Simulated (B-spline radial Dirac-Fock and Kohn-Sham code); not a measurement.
## Hs⁺: non-radiative channels of the N1 vacancy

System: hassium as Hs⁺ in the configuration [Rn] 5f14 6d5 7s2 (predicted ground configuration).

These are calculated numbers from a radial finite-basis atomic code; the model is one-electron (LDA, Dirac) transition rates at Dirac-Fock energies. Kinetic energies are configuration averages from the vacuum level; the two-hole energies are estimated from single-hole states.

| transition | kinetic energy (eV) | width (meV) | share (%) |
| --- | --- | --- | --- |
| N1-N2P1 | 90.45 | 238 | 1.6 |
| N1-N3O1 | 120.6 | 694 | 4.7 |
| N1-N2P2 | 128.4 | 216 | 1.5 |
| N1-N2O6 | 151.2 | 1650 | 11.2 |
| N1-N2O7 | 155.8 | 1770 | 12.0 |
| N1-N2P3 | 161.5 | 253 | 1.7 |
| N1-N3O2 | 223.7 | 913 | 6.2 |
| N1-N3O3 | 389.8 | 524 | 3.6 |
| N1-N4O1 | 482.2 | 357 | 2.4 |
| N1-N3O4 | 541.4 | 383 | 2.6 |
| N1-N3O5 | 566.1 | 474 | 3.2 |
| N1-N5O1 | 582.3 | 485 | 3.3 |
| N1-N3P1 | 685.4 | 146 | 1.0 |
| N1-N5O2 | 685.5 | 180 | 1.2 |
| N1-N3P2 | 723.0 | 169 | 1.1 |
| N1-N3O6 | 746.1 | 190 | 1.3 |
| N1-N3O7 | 750.9 | 292 | 2.0 |
| N1-N6N6 | 841.0 | 188 | 1.3 |
| N1-N6N7 | 867.9 | 341 | 2.3 |
| N1-N7N7 | 897.8 | 305 | 2.1 |
| N1-N6O1 | 1059.1 | 429 | 2.9 |
| N1-N7O1 | 1087.3 | 548 | 3.7 |
| N1-N6O3 | 1328.0 | 359 | 2.4 |
| N1-N7O3 | 1356.3 | 337 | 2.3 |

Coster-Kronig rates are the weakest part of this model and often come out 1.5 to 2.5 times too large. The listed channels hold 78 % of the non-radiative rate. Summed by principal shells, of 14.7 eV in all: NNO 74.0 %, NNP 12.0 %, NNN 7.9 %, NOO 4.5 %, NOP 0.9 %, NNQ 0.6 %.
